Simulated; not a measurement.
H5NSi2, SMILES `N[Si][SiH3]` (charge 0, multiplicity 3).

Cartesian coordinates (Å):
```xyz
8

N     -1.9266    -0.0580    -0.3073
Si    -0.4823    -0.9937    -0.3955
Si     1.5004     0.0650     0.2462
H     -2.3548     0.3396    -1.1285
H     -2.5916    -0.1737     0.4413
H      2.5821    -0.9401     0.0715
H      1.4709     0.5048     1.6700
H      1.8018     1.2560    -0.5977
```
Charge 0, spin multiplicity 3.

Task: Give the CASSCF energy (for this triplet a single configuration, equal to ROHF) and the corrected energy for frozen-core fic-MRCISD+Q@CASSCF(2e,2o)/cc-pVTZ // PBE0-D3(BJ)/def2-TZVP run with an electronic-structure code.

Result: 
```
Property                        Value
-----------------------  ------------
CASSCF energy            -635.2252 Ha
corrected energy         -635.6974 Ha
weight of the reference         0.871
```
